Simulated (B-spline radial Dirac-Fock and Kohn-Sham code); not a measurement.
EELS cross sections of the Sm N2 edge

System: neutral samarium in the configuration 1s2 2s2 2p6 3s2 3p6 3d10 4s2 4p6 4d10 4f6 5s2 5p6 6s2. The computed values come from a radial finite-basis atomic code: the first Born approximation with generalised oscillator strengths from a Dirac-Hartree-Slater potential (longitudinal and transverse terms; continuum final states only, so no white lines or fine structure). The edge is taken at 265.6 eV (tabulated value).

Generalised oscillator strength df/dE of the whole subshell in 10⁻³ per eV, against momentum transfer:

```csv
q (1/a₀),6 eV above,10 eV above,125 eV above,250 eV above
0.0400,0.794,0.782,0.742,0.665
0.0527,0.794,0.783,0.742,0.665
0.0695,0.794,0.783,0.742,0.665
0.0916,0.795,0.784,0.742,0.665
0.121,0.796,0.785,0.742,0.666
0.159,0.798,0.788,0.742,0.666
0.210,0.802,0.792,0.742,0.667
0.277,0.808,0.799,0.742,0.668
0.365,0.819,0.811,0.741,0.671
0.481,0.839,0.833,0.741,0.676
0.634,0.874,0.873,0.742,0.684
0.836,0.937,0.945,0.746,0.698
1.10,1.05,1.08,0.760,0.726
1.45,1.25,1.30,0.803,0.778
1.91,1.56,1.67,0.916,0.884
2.52,1.91,2.10,1.16,1.10
3.33,1.98,2.26,1.52,1.49
4.39,1.50,1.78,1.66,1.89
5.78,0.769,0.949,1.19,1.64
7.62,0.275,0.343,0.503,0.755
10.0,0.0521,0.0687,0.124,0.185
13.2,0.00404,0.00627,0.0156,0.0238
17.5,0.00109,0.00128,0.00240,0.00331
23.0,0.000333,0.000387,0.000705,0.000956
30.3,7.06e-05,7.64e-05,0.000127,0.000175
40.0,1.07e-05,1.09e-05,1.60e-05,2.16e-05
```

As q goes to zero the values tend to the optical oscillator strength. At 250 eV above the edge the largest value on this grid is at q = 4.39 per a₀; a free electron at rest would take up the loss of 516 eV at q = 6.16 per a₀, where the Bethe ridge forms once the loss is well above the edge energy.
